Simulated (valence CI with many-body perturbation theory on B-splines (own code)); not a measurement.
**Energy levels of Bk⁵⁵⁺**

Calculated by relativistic CI+MBPT: six valence electrons over a frozen Dirac-Fock core [Kr], a basis of 7 s, 7 p, 8 d, 6 f, 4 g, 1 h functions for each j, with the one-electron correlation potential Σ1, the two-electron term Σ2, the three-electron term Σ3, Breit, model QED; selected CI, second order for the rest, scaled by the run's own slope (own B-spline code, finite nucleus).

No measured spectrum was set against this ion. As an estimate, large intervals hold to a few tenths of a per cent, small ones and those within an open d or f shell to about a per cent. Among the levels kept, up to 670 cm⁻¹ of a level comes from second order outside the variational space, and about a tenth of that is noise between levels of different J, which matters for small intervals. The list stops below the first excitations out of the core. Only levels of the ground parity were solved; by the run's estimate the other parity begins above the list, which can be wrong where configurations are misplaced.

Levels 1 to 29 of 29, with energies above the lowest level, (4d3/2^4 4d5/2^2) J=4. "Leading %" is the weight of the configuration and term that name the level; weights of strongly mixed levels are sums over their largest components and can fall short, and the name can then belong to a minority configuration. In the jj column 3d3/2^4 stands for four electrons in 3d with j = 3/2. Lifetimes count E1, E2, E3, M1 and M2 decay at the calculated energies, and are blank where another channel may lead or the interval is too uncertain; long ones can be off by a factor of two.

| No. | Configuration | Term | J | E (cm⁻¹) | Leading % | Lifetime | Second component | Leading jj |
| --- | --- | --- | --- | --- | --- | --- | --- | --- |
| 1 | 4d6 | 3F | 4 | 0 | 42 |  | 25 % 4d6 5D | 4d3/2^4 4d5/2^2 (99 %) |
| 2 | 4d6 | 3P | 2 | 35121 | 36 | 99.9 s | 23 % 4d6 3D | 4d3/2^4 4d5/2^2 (99 %) |
| 3 | 4d6 | 3P | 0 | 125320 | 58 | 232 ms | 31 % 4d6 1S | 4d3/2^4 4d5/2^2 (97 %) |
| 4 | 4d6 | 5D | 3 | 565960 | 55 | 222 ns | 28 % 4d6 3F | 4d3/2^3 4d5/2^3 (99 %) |
| 5 | 4d6 | 5D | 4 | 569420 | 46 | 253 ns | 23 % 4d6 3H | 4d3/2^3 4d5/2^3 (99 %) |
| 6 | 4d6 | 5D | 1 | 588460 | 41 | 191 ns | 31 % 4d6 3P | 4d3/2^3 4d5/2^3 (99 %) |
| 7 | 4d6 | 3G | 5 | 608150 | 62 | 1.15 μs | 37 % 4d6 3H | 4d3/2^3 4d5/2^3 (100 %) |
| 8 | 4d6 | 3H | 6 | 611170 | 63 | 1.96 ms | 36 % 4d6 1I | 4d3/2^3 4d5/2^3 (99 %) |
| 9 | 4d6 | 3F | 2 | 638380 | 46 | 398 ns | 26 % 4d6 3P | 4d3/2^3 4d5/2^3 (99 %) |
| 10 | 4d6 | 3D | 3 | 646660 | 34 | 672 ns | 24 % 4d6 3G | 4d3/2^3 4d5/2^3 (99 %) |
| 11 | 4d6 | 3P | 0 | 680630 | 55 |  | 38 % 4d6 1S | 4d3/2^3 4d5/2^3 (97 %) |
| 12 | 4d6 | 3P | 1 | 708360 | 73 | 516 ns | 21 % 4d6 3D | 4d3/2^3 4d5/2^3 (99 %) |
| 13 | 4d6 | 1G | 4 | 712090 | 49 | 15.0 μs | 24 % 4d6 3F | 4d3/2^3 4d5/2^3 (99 %) |
| 14 | 4d6 | 1D | 2 | 716060 | 28 | 3.03 μs | 25 % 4d6 3D | 4d3/2^3 4d5/2^3 (97 %) |
| 15 | 4d6 | 3F | 3 | 716480 | 58 | 1.05 μs | 36 % 4d6 1F | 4d3/2^3 4d5/2^3 (99 %) |
| 16 | 4d6 | 5D | 2 | 1157300 | 66 | 110 ns | 21 % 4d6 3P | 4d3/2^2 4d5/2^4 (99 %) |
| 17 | 4d6 | 5D | 0 | 1169000 | 66 | 98.0 ns | 31 % 4d6 1S | 4d3/2^2 4d5/2^4 (99 %) |
| 18 | 4d6 | 3H | 4 | 1186000 | 42 | 142 ns | 34 % 4d6 3F | 4d3/2^2 4d5/2^4 (99 %) |
| 19 | 4d6 | 5D | 3 | 1195800 | 36 | 148 ns | 18 % 4d6 3G | 4d3/2^2 4d5/2^4 (98 %) |
| 20 | 4d6 | 3H | 5 | 1207800 | 62 | 237 ns | 37 % 4d6 3G | 4d3/2^2 4d5/2^4 (99 %) |
| 21 | 4d6 | 1I | 6 | 1225200 | 63 | 416 ns | 36 % 4d6 3H | 4d3/2^2 4d5/2^4 (99 %) |
| 22 | 4d6 | 3F | 3 | 1236700 | 43 | 213 ns | 35 % 4d6 3G | 4d3/2^2 4d5/2^4 (99 %) |
| 23 | 4d6 | 3D | 1 | 1238900 | 51 | 174 ns | 37 % 4d6 3P | 4d3/2^2 4d5/2^4 (98 %) |
| 24 | 4d6 | 1G | 4 | 1254700 | 47 | 297 ns | 39 % 4d6 3G | 4d3/2^2 4d5/2^4 (99 %) |
| 25 | 4d6 | 3F | 2 | 1258900 | 35 | 261 ns | 30 % 4d6 3P | 4d3/2^2 4d5/2^4 (99 %) |
| 26 | 4d6 | 3F | 2 | 1313000 | 63 | 166 ns | 22 % 4d6 3P | 4d3/2^2 4d5/2^4 (99 %) |
| 27 | 4d6 | 3F | 4 | 1335100 | 62 | 275 ns | 34 % 4d6 1G | 4d3/2^2 4d5/2^4 (99 %) |
| 28 | 4d6 | 1D | 2 | 1406900 | 72 | 321 ns | 12 % 4d6 3P | 4d3/2^2 4d5/2^4 (98 %) |
| 29 | 4d6 | 1S | 0 | 1489000 | 77 | 246 ns | 21 % 4d6 3P | 4d3/2^2 4d5/2^4 (98 %) |

The ionisation energy to 4d5 2D_5/2 of the next ion comes out as 3394.7 eV (NIST: 3393 ± 5 eV (theoretical)). All 29 levels together are meant to be complete up to 1626100 cm⁻¹.

Cost: the calculation behind this took 19 min (wall time) on one thread of Intel Xeon at 2.3 GHz. The host was shared with other jobs, which can slow a run.
